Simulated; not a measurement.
mer-MoCl3(NCMe)3 (C₆H₉Cl₃MoN₃). Total charge 0; quartet. Geometry PBE-D4/def2-SVP; atoms count from 1.

```xyz
22

C    -0.354    1.946    1.379
C    -0.562    3.121    2.203
C    -1.843    0.368   -2.845
C    -2.695    0.712   -3.965
C     2.155   -2.084    1.632
C     3.067   -2.820    2.484
Cl    1.966    0.534   -1.460
Cl   -1.748   -1.673    0.647
Cl    0.490   -2.587   -1.850
Mo    0.130   -0.683   -0.488
N    -0.183    0.997    0.710
N    -1.147    0.056   -1.958
N     1.421   -1.518    0.919
H     0.156    3.922    1.935
H    -0.426    2.869    3.275
H    -1.593    3.510    2.068
H    -2.623   -0.076   -4.742
H    -2.383    1.677   -4.413
H    -3.753    0.791   -3.642
H     3.394   -3.744    1.964
H     2.570   -3.107    3.432
H     3.964   -2.212    2.717
```

In the def2 sets Mo takes a core potential; there is no spin–orbit coupling. Single mean-field runs in def2-TZVP are fitted with def2-universal-jkfit.

Estimate the Mulliken populations from the PBE0/def2-TZVP orbitals of the program.


```tsv
atom	charge (e)	spin (α − β)	d electrons
C1	-0.07	0.21	–
C2	-0.27	-0.02	–
C3	-0.04	0.16	–
C4	-0.26	-0.01	–
C5	-0.04	0.16	–
C6	-0.26	-0.01	–
Cl7	-0.47	0.08	–
Cl8	-0.47	0.08	–
Cl9	-0.45	0.08	–
Mo10	0.43	2.63	4.20
N11	0.01	-0.12	–
N12	0.12	-0.14	–
N13	0.12	-0.14	–
H14	0.18	0.01	–
H15	0.18	0.01	–
H16	0.18	0.01	–
H17	0.19	0.01	–
H18	0.18	0.01	–
H19	0.18	0.01	–
H20	0.19	0.01	–
H21	0.18	0.01	–
H22	0.18	0.01	–
```
Mulliken values depend strongly on the basis.

Where does the spin sit?

Summed by element: C 0.49, Cl 0.23, Mo 2.63, N -0.40, H 0.05, of 3 unpaired in all. Largest on single atoms: Mo10 2.63, C1 0.21, C5 0.16.

And the Mayer bond orders between heavy atoms (over 0.3)?

Cl7–Mo10 1.03 (2.41 Å); Cl8–Mo10 1.03 (2.41 Å); Cl9–Mo10 1.00 (2.37 Å); Mo10–N11 0.47 (2.09 Å); Mo10–N12 0.51 (2.08 Å); Mo10–N13 0.51 (2.08 Å); C1–C2 1.00 (1.45 Å); C1–N11 2.71 (1.17 Å); C3–C4 1.00 (1.45 Å); C3–N12 2.69 (1.17 Å); C5–C6 1.00 (1.45 Å); C5–N13 2.69 (1.17 Å).
